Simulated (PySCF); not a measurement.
Isomers C$_{6}$H$_{11}$NO$_{2}$Si:

A. SMILES C/N=C\C(=C=O)C[SiH2]OC
B. `NC(=O)/C=C/C(=O)CC[SiH3]`
C. `C/C=C(/C#N)O[SiH2]COC`

Spectrum 1. 1H NMR (300 MHz, computed): δ 6.02 (q, 1H), 5.10 (t, 2H), 3.51 (s, 3H), 3.49 (t, 2H), 1.94 (d, 3H). 13C{1H} NMR (computed): δ 135.6 (CH), 131.2 (C), 120.3 (C), 65.6 (CH3), 64.5 (CH2), 14.5 (CH3).

Spectrum 2. 1H NMR (300 MHz, computed): δ 7.41 (s, 1H), 4.94 (t, 2H), 3.84 (s, 3H), 3.46 (s, 3H), 1.42 (t, 2H). 13C{1H} NMR (computed): δ 209.0 (C), 160.7 (CH), 54.3 (CH3), 45.8 (CH3), 32.3 (C), 13.2 (CH2).

Spectrum 3. 1H NMR (300 MHz, computed): δ 7.35 (d, 1H), 6.82 (d, 1H), 5.21 (br, 1H), 4.93 (br, 1H), 4.12 (t, 3H), 2.87 (t, 2H), 0.78 (m, 2H). 13C{1H} NMR (computed): δ 209.6 (C), 165.2 (C), 143.4 (CH), 140.9 (CH), 44.8 (CH2), 4.2 (CH2).

PySCF 2.14.0 with density-fitted response routines calculation with σ from GIAO-PBE0/pcSseg-1 and geometry from GFN2-xTB; one conformer, averaged over atoms made equivalent by symmetry, fast rotation or ring inversion, isolated molecule, non-relativistic Hamiltonian.

Referencing at the same level of theory: 1H, 13C against TMS. Where no couplings were computed, multiplicities follow the n + 1 count of equivalent neighbours, and m marks all less simple cases (inequivalent or close neighbours, rings, F or P nearby). Acid and N–H amide carbonyl carbons lie up to 10 ppm further downfield in solution (hydrogen bonding). Shifts are as computed. Against solution values, carbons near 30 ppm lie about +3 ppm off and those near 130 ppm about +5 ppm. Of 1309 compounds with measured shifts, 239 miss one by over three times the rms of a fit or turn the order of signals round; such compounds aren't used in these exercises. Groups on amide-type nitrogens are kept apart (slow C–N rotation). OH and NH positions are gas-phase values without hydrogen bonding to other molecules.

Problem. Match each spectrum to its structure.

Solution. 1–C, 2–A, 3–B.

- Spectrum 1 (C): 6 13C signals; δC 131.2 is an alkene carbon bearing oxygen; δC 120.3 is a nitrile carbon.
- Spectrum 2 (A): 6 13C signals; δC 54.3 is a methyl carbon bonded to O; δC 45.8 is a methyl carbon bonded to N.
- Spectrum 3 (B): 6 13C signals; δC 209.6 is a ketone carbonyl carbon; δC 165.2 is an amide carbonyl carbon.

Run times: 3 timed runs behind this (PBE0/pcSseg-1 NMR shielding; inputs of 21 atoms) took 60 s to 2 min of wall time each, on one thread of various Arm Neoverse processors. The hosts were shared with other jobs, which can slow a run.
